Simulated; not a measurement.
## 1,2-elimination

Start structure (CH7NOSn, singlet), relaxed at PBE0-D4/def2-TZVP:

```json
{"atom": "Sn1", "x (Å)": "-0.4097", "y (Å)": "-0.2615", "z (Å)": "1.1997"}
{"atom": "O2", "x (Å)": "-1.0341", "y (Å)": "0.7542", "z (Å)": "-0.3736"}
{"atom": "C3", "x (Å)": "-0.6490", "y (Å)": "0.3410", "z (Å)": "-1.6561"}
{"atom": "N4", "x (Å)": "1.5986", "y (Å)": "-0.2027", "z (Å)": "1.3723"}
{"atom": "H5", "x (Å)": "2.0994", "y (Å)": "-0.7414", "z (Å)": "0.6788"}
{"atom": "H6", "x (Å)": "-0.8396", "y (Å)": "-1.8961", "z (Å)": "0.9650"}
{"atom": "H7", "x (Å)": "-1.1125", "y (Å)": "0.5682", "z (Å)": "2.5006"}
{"atom": "H8", "x (Å)": "-0.9703", "y (Å)": "-0.6863", "z (Å)": "-1.8856"}
{"atom": "H9", "x (Å)": "0.4392", "y (Å)": "0.3938", "z (Å)": "-1.8080"}
{"atom": "H10", "x (Å)": "-1.1163", "y (Å)": "1.0036", "z (Å)": "-2.3915"}
{"atom": "H11", "x (Å)": "1.9945", "y (Å)": "0.7274", "z (Å)": "1.3984"}
```

The step: CH₇NOSn ([CH3][O][SnH2][NH2]) → SnNH₃ ([NH][SnH2]) + CH₄O ([CH3][OH]) (still joined by a long Sn–O bond); bonds formed: O2–H5; bonds broken: N4–H5; bonds weakened to dative contacts: Sn1–O2. Program: an electronic-structure code. Basis: def2-TZVPP and def2-QZVPP. Cores are frozen in the correlated methods. Filled d shells of the heavier atoms are correlated. Core potentials replace the inner electrons of the atoms past krypton. The def2 sets are not built for correlating such inner shells, so the correlated values are less sure here. Extrapolation: Hartree–Fock as exp(−7.88 √X), correlation as X^−2.97. Energies below are by CCSD(T) at an estimated basis limit (MP2 extrapolated from triple and quadruple zeta, plus CCSD(T) − MP2 in triple zeta).

Question: What are the electronic barrier and the energy of the step, from the start structure to the end structure? (An estimate is asked for; the value comes from the calculation.)

Answer: Computed: Barrier 48.69 kcal/mol; step energy 47.21 kcal/mol (uphill); reverse barrier, their difference, 1.48 kcal/mol. Barrier and step energy count from the start structure, the reverse barrier from the end structure.

The saddle point: One imaginary mode of 330i cm⁻¹.
```csv
pair,start (Å),saddle (Å),end (Å)
O2–H5,3.63,1.07,0.99
Sn1–O2,1.97,2.24,2.35
N4–H5,1.01,1.61,2.00
```

Zero-point energy (harmonic, PBE0-D4): ZPE is 50.41 kcal/mol at the start and 48.51 kcal/mol at the saddle, so the barrier goes from 48.69 to 46.79 kcal/mol.

No T1 diagnostic of these runs exceeds 0.020.

Labels in which every atom is bracketed show which atoms are joined, not bond orders.

For scale, one of the runs: CCSD(T)/def2-TZVPP, 241 basis functions, launched by `dft run in.yaml --threads 8 --pin off --events-out ev --progress --plain --max-ram 19148MiB`. The run took 54 s on 8 CPU threads of an Intel Xeon Platinum 8488C (shared host), with 5.4 GiB of host memory at its peak.
